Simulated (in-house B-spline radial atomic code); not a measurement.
Ionisation energies along the 57-electron series, configuration [Kr] 4d10 4f11, as differences of self-consistent energies. Dirac energy differences include first-order Breit, QED and recoil terms. NIST's values go from ground level to ground level; the uncertainty of those that are theory runs from under 0.1 % in few-electron ions to several per cent in heavy many-electron ones. Computed with a B-spline radial code for spherical atoms: Dirac-Hartree-Fock, average of the configuration, finite nuclei.

For ions that NIST doesn't list, the configuration is carried over from the isoelectronic series.

```json
{"ion": "Ac32+", "configuration after": "[Kr] 4d10 4f10", "ionisation energy (eV)": "1272.1", "IE/(q+1)² (eV)": "1.1681", "Breit and QED recoil part (eV)": "-0.16784", "tabulated value (eV)": "1240", "tabulated kind": "tabulated theory", "computed minus tabulated (eV)": "32"}
{"ion": "Th33+", "configuration after": "[Kr] 4d10 4f10", "ionisation energy (eV)": "1342.9", "IE/(q+1)² (eV)": "1.1616", "Breit and QED recoil part (eV)": "-0.19803", "tabulated value (eV)": "1310", "tabulated kind": "tabulated theory", "computed minus tabulated (eV)": "33"}
{"ion": "Pa34+", "configuration after": "[Kr] 4d10 4f10", "ionisation energy (eV)": "1415.4", "IE/(q+1)² (eV)": "1.1554", "Breit and QED recoil part (eV)": "-0.23026", "tabulated value (eV)": "1370", "tabulated kind": "tabulated theory", "computed minus tabulated (eV)": "45"}
{"ion": "U35+", "configuration after": "[Kr] 4d10 4f10", "ionisation energy (eV)": "1489.6", "IE/(q+1)² (eV)": "1.1494", "Breit and QED recoil part (eV)": "-0.26468", "tabulated value (eV)": "1440", "tabulated kind": "tabulated theory", "computed minus tabulated (eV)": "50"}
{"ion": "Np36+", "configuration after": "[Kr] 4d10 4f10", "ionisation energy (eV)": "1565.6", "IE/(q+1)² (eV)": "1.1436", "Breit and QED recoil part (eV)": "-0.3012", "tabulated value (eV)": "1510", "tabulated kind": "tabulated theory", "computed minus tabulated (eV)": "56"}
{"ion": "Pu37+", "configuration after": "[Kr] 4d10 4f10", "ionisation energy (eV)": "1643.2", "IE/(q+1)² (eV)": "1.138", "Breit and QED recoil part (eV)": "-0.34002", "tabulated value (eV)": "1580", "tabulated kind": "tabulated theory", "computed minus tabulated (eV)": "63"}
{"ion": "Am38+", "configuration after": "[Kr] 4d10 4f10", "ionisation energy (eV)": "1722.7", "IE/(q+1)² (eV)": "1.1326", "Breit and QED recoil part (eV)": "-0.38107", "tabulated value (eV)": "1650", "tabulated kind": "tabulated theory", "computed minus tabulated (eV)": "73"}
{"ion": "Cm39+", "configuration after": "[Kr] 4d10 4f10", "ionisation energy (eV)": "1803.8", "IE/(q+1)² (eV)": "1.1274", "Breit and QED recoil part (eV)": "-0.42438", "tabulated value (eV)": "1730", "tabulated kind": "tabulated theory", "computed minus tabulated (eV)": "74"}
{"ion": "Bk40+", "configuration after": "[Kr] 4d10 4f10", "ionisation energy (eV)": "1886.6", "IE/(q+1)² (eV)": "1.1223", "Breit and QED recoil part (eV)": "-0.47009", "tabulated value (eV)": "1800", "tabulated kind": "tabulated theory", "computed minus tabulated (eV)": "87"}
{"ion": "Cf41+", "configuration after": "[Kr] 4d10 4f10", "ionisation energy (eV)": "1971.2", "IE/(q+1)² (eV)": "1.1175", "Breit and QED recoil part (eV)": "-0.51821", "tabulated value (eV)": "1880", "tabulated kind": "tabulated theory", "computed minus tabulated (eV)": "91"}
{"ion": "Es42+", "configuration after": "[Kr] 4d10 4f10", "ionisation energy (eV)": "2057.5", "IE/(q+1)² (eV)": "1.1128", "Breit and QED recoil part (eV)": "-0.56879", "tabulated value (eV)": "1950", "tabulated kind": "tabulated theory", "computed minus tabulated (eV)": "107"}
{"ion": "Fm43+", "configuration after": "[Kr] 4d10 4f10", "ionisation energy (eV)": "2145.5", "IE/(q+1)² (eV)": "1.1082", "Breit and QED recoil part (eV)": "-0.62188", "tabulated value (eV)": "2030", "tabulated kind": "tabulated theory", "computed minus tabulated (eV)": "115"}
{"ion": "Md44+", "configuration after": "[Kr] 4d10 4f10", "ionisation energy (eV)": "2235.2", "IE/(q+1)² (eV)": "1.1038", "Breit and QED recoil part (eV)": "-0.67751", "tabulated value (eV)": "2110", "tabulated kind": "tabulated theory", "computed minus tabulated (eV)": "125"}
{"ion": "No45+", "configuration after": "[Kr] 4d10 4f10", "ionisation energy (eV)": "2326.6", "IE/(q+1)² (eV)": "1.0995", "Breit and QED recoil part (eV)": "-0.73575", "tabulated value (eV)": "2200", "tabulated kind": "tabulated theory", "computed minus tabulated (eV)": "127"}
{"ion": "Lr46+", "configuration after": "[Kr] 4d10 4f10", "ionisation energy (eV)": "2419.8", "IE/(q+1)² (eV)": "1.0954", "Breit and QED recoil part (eV)": "-0.79667", "tabulated value (eV)": "2290", "tabulated kind": "tabulated theory", "computed minus tabulated (eV)": "130"}
{"ion": "Rf47+", "configuration after": "[Kr] 4d10 4f10", "ionisation energy (eV)": "2514.6", "IE/(q+1)² (eV)": "1.0914", "Breit and QED recoil part (eV)": "-0.86027", "tabulated value (eV)": "-", "tabulated kind": "-", "computed minus tabulated (eV)": "-"}
{"ion": "Db48+", "configuration after": "[Kr] 4d10 4f10", "ionisation energy (eV)": "2611.2", "IE/(q+1)² (eV)": "1.0875", "Breit and QED recoil part (eV)": "-0.92664", "tabulated value (eV)": "-", "tabulated kind": "-", "computed minus tabulated (eV)": "-"}
{"ion": "Sg49+", "configuration after": "[Kr] 4d10 4f10", "ionisation energy (eV)": "2709.4", "IE/(q+1)² (eV)": "1.0838", "Breit and QED recoil part (eV)": "-0.99582", "tabulated value (eV)": "-", "tabulated kind": "-", "computed minus tabulated (eV)": "-"}
{"ion": "Bh50+", "configuration after": "[Kr] 4d10 4f10", "ionisation energy (eV)": "2809.4", "IE/(q+1)² (eV)": "1.0801", "Breit and QED recoil part (eV)": "-1.0679", "tabulated value (eV)": "-", "tabulated kind": "-", "computed minus tabulated (eV)": "-"}
{"ion": "Hs51+", "configuration after": "[Kr] 4d10 4f10", "ionisation energy (eV)": "2911.1", "IE/(q+1)² (eV)": "1.0766", "Breit and QED recoil part (eV)": "-1.1428", "tabulated value (eV)": "-", "tabulated kind": "-", "computed minus tabulated (eV)": "-"}
{"ion": "Mt52+", "configuration after": "[Kr] 4d10 4f10", "ionisation energy (eV)": "3014.5", "IE/(q+1)² (eV)": "1.0731", "Breit and QED recoil part (eV)": "-1.2208", "tabulated value (eV)": "-", "tabulated kind": "-", "computed minus tabulated (eV)": "-"}
{"ion": "Ds53+", "configuration after": "[Kr] 4d10 4f10", "ionisation energy (eV)": "3119.6", "IE/(q+1)² (eV)": "1.0698", "Breit and QED recoil part (eV)": "-1.3018", "tabulated value (eV)": "-", "tabulated kind": "-", "computed minus tabulated (eV)": "-"}
{"ion": "Rg54+", "configuration after": "[Kr] 4d10 4f10", "ionisation energy (eV)": "3226.4", "IE/(q+1)² (eV)": "1.0666", "Breit and QED recoil part (eV)": "-1.386", "tabulated value (eV)": "-", "tabulated kind": "-", "computed minus tabulated (eV)": "-"}
{"ion": "Cn55+", "configuration after": "[Kr] 4d10 4f10", "ionisation energy (eV)": "3334.9", "IE/(q+1)² (eV)": "1.0634", "Breit and QED recoil part (eV)": "-1.4734", "tabulated value (eV)": "-", "tabulated kind": "-", "computed minus tabulated (eV)": "-"}
{"ion": "Fl57+", "configuration after": "[Kr] 4d10 4f10", "ionisation energy (eV)": "3557.0", "IE/(q+1)² (eV)": "1.0574", "Breit and QED recoil part (eV)": "-1.6584", "tabulated value (eV)": "-", "tabulated kind": "-", "computed minus tabulated (eV)": "-"}
{"ion": "Mc58+", "configuration after": "[Kr] 4d10 4f10", "ionisation energy (eV)": "3670.6", "IE/(q+1)² (eV)": "1.0545", "Breit and QED recoil part (eV)": "-1.7562", "tabulated value (eV)": "-", "tabulated kind": "-", "computed minus tabulated (eV)": "-"}
{"ion": "Lv59+", "configuration after": "[Kr] 4d10 4f10", "ionisation energy (eV)": "3785.9", "IE/(q+1)² (eV)": "1.0516", "Breit and QED recoil part (eV)": "-1.8576", "tabulated value (eV)": "-", "tabulated kind": "-", "computed minus tabulated (eV)": "-"}
{"ion": "Ts60+", "configuration after": "[Kr] 4d10 4f10", "ionisation energy (eV)": "3902.9", "IE/(q+1)² (eV)": "1.0489", "Breit and QED recoil part (eV)": "-1.9628", "tabulated value (eV)": "-", "tabulated kind": "-", "computed minus tabulated (eV)": "-"}
{"ion": "Og61+", "configuration after": "[Kr] 4d10 4f10", "ionisation energy (eV)": "4021.6", "IE/(q+1)² (eV)": "1.0462", "Breit and QED recoil part (eV)": "-2.0718", "tabulated value (eV)": "-", "tabulated kind": "-", "computed minus tabulated (eV)": "-"}
```

Where a p, d or f electron is removed, the computed value is a mean over both j, so part of the spin-orbit splitting enters the gap to the tabulated one, beside averaging over terms, missing correlation and the tabulated value's own uncertainty.

Time and hardware: 58 timed runs behind this took 0.54 to 2.9 s of wall time each (median 0.92 s), on one thread (processor not recorded).
